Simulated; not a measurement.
C₂H₂₁N₅NiOS⁺, that is [Ni(dmso-O)(NH3)5]2+ with one electron more. Charge 1, multiplicity 2. Geometry r2SCAN-D4/def2-SVP, that of the charge +2 triplet.

| atom | x (Å) | y (Å) | z (Å) |
| --- | --- | --- | --- |
| Ni1 | 1.049 | -0.061 | 0.280 |
| O2 | -0.864 | -0.123 | -0.588 |
| S3 | -2.222 | 0.498 | -0.127 |
| C4 | -3.353 | -0.900 | 0.013 |
| C5 | -2.904 | 1.265 | -1.609 |
| H6 | -4.365 | -0.517 | 0.215 |
| H7 | -3.326 | -1.477 | -0.924 |
| H8 | -3.020 | -1.512 | 0.863 |
| H9 | -2.897 | 0.529 | -2.426 |
| H10 | -2.278 | 2.134 | -1.855 |
| H11 | -3.928 | 1.606 | -1.389 |
| N12 | 3.053 | -0.122 | 1.014 |
| H13 | 3.462 | 0.789 | 1.246 |
| H14 | 3.716 | -0.535 | 0.350 |
| H15 | 3.169 | -0.677 | 1.867 |
| N16 | 1.247 | 1.937 | -0.461 |
| H17 | 2.158 | 2.200 | -0.851 |
| H18 | 1.011 | 2.706 | 0.174 |
| H19 | 0.588 | 2.027 | -1.240 |
| N20 | 0.680 | -2.087 | 0.842 |
| H21 | -0.126 | -2.374 | 0.277 |
| H22 | 0.412 | -2.291 | 1.809 |
| H23 | 1.413 | -2.772 | 0.634 |
| N24 | 1.582 | -0.775 | -1.664 |
| H25 | 2.001 | -1.706 | -1.749 |
| H26 | 2.164 | -0.179 | -2.260 |
| H27 | 0.677 | -0.840 | -2.142 |
| N28 | 0.333 | 0.697 | 2.152 |
| H29 | 0.193 | -0.002 | 2.889 |
| H30 | -0.574 | 1.171 | 2.076 |
| H31 | 0.951 | 1.392 | 2.584 |

LC-ωPBE has ω = 0.4 bohr⁻¹. B3LYP takes the VWN-RPA correlation. Single mean-field runs in def2-TZVP are fitted with def2-universal-jkfit. At PBE-D4/def2-TZVP, r2SCAN-D4/def2-TZVP, B3LYP-D4/def2-TZVP the charge 1 doublet is spin-contaminated (final ⟨S²⟩ up to 1.15, 0.75 for a pure state).

Question: Estimate the α-spin orbital energies around the gap (eV) with PBE-D4/def2-TZVP, r2SCAN-D4/def2-TZVP, B3LYP-D4/def2-TZVP, PBE0-D4/def2-TZVP, LC-ωPBE/def2-TZVP.

Answer: 
| orbital | PBE-D4/def2-TZVP | r2SCAN-D4/def2-TZVP | B3LYP-D4/def2-TZVP | PBE0-D4/def2-TZVP | LC-ωPBE/def2-TZVP |
| --- | --- | --- | --- | --- | --- |
| HOMO−13 | -12.50 | -12.80 | -13.85 | -14.09 | -17.07 |
| HOMO−12 | -12.44 | -12.78 | -13.59 | -13.80 | -16.83 |
| HOMO−11 | -11.52 | -11.82 | -12.77 | -12.98 | -15.90 |
| HOMO−10 | -11.25 | -11.77 | -12.43 | -12.56 | -15.18 |
| HOMO−9 | -10.92 | -11.30 | -11.97 | -12.11 | -14.98 |
| HOMO−8 | -10.83 | -11.21 | -11.87 | -12.01 | -14.72 |
| HOMO−7 | -10.67 | -11.18 | -11.73 | -11.87 | -14.58 |
| HOMO−6 | -9.53 | -9.76 | -10.73 | -10.97 | -13.76 |
| HOMO−5 | -8.83 | -8.99 | -10.00 | -10.21 | -12.98 |
| HOMO−4 | -7.03 | -7.47 | -8.04 | -7.86 | -9.95 |
| HOMO−3 | -6.60 | -7.08 | -7.43 | -7.36 | -9.44 |
| HOMO−2 | -6.55 | -7.02 | -7.39 | -7.22 | -9.32 |
| HOMO−1 | -6.32 | -6.92 | -7.35 | -7.18 | -9.17 |
| HOMO | -5.42 | -6.03 | -6.08 | -5.79 | -7.64 |
| LUMO | -4.13 | -3.55 | -3.55 | -3.18 | -0.98 |
| LUMO+1 | -3.26 | -2.75 | -2.69 | -2.35 | -0.18 |
| LUMO+2 | -3.20 | -2.67 | -2.52 | -2.26 | -0.04 |
| LUMO+3 | -3.05 | -2.34 | -2.44 | -2.06 | 0.15 |
| LUMO+4 | -2.93 | -2.30 | -2.29 | -1.95 | 0.20 |
| LUMO+5 | -2.71 | -1.98 | -2.21 | -1.87 | 0.28 |
| β HOMO | -4.23 | -3.93 | -4.52 | -4.65 | -6.94 |
| β LUMO | -4.14 | -3.76 | -3.53 | -3.17 | -0.97 |

Wall time of the runs with 31 atoms in the input: PBE-D4/def2-TZVP single point, 8.5 s; B3LYP-D4/def2-TZVP single point, 9.5 s; r2SCAN-D4/def2-TZVP single point, 11 s; LC-wPBE/def2-TZVP single point, 16 s; PBE0-D4/def2-TZVP single point, 18 s. They ran on one NVIDIA H100 GPU, with 2 threads of AMD EPYC 7R13. Launch command: `dft run in.yaml --threads 2 --pin off --events-out ev --progress --plain --max-ram 22528MiB --backend cuda --devices 0, --max-vram 18GiB`. This isn't a like-for-like benchmark. The hosts and some GPUs were shared with other jobs. The program was a development build.
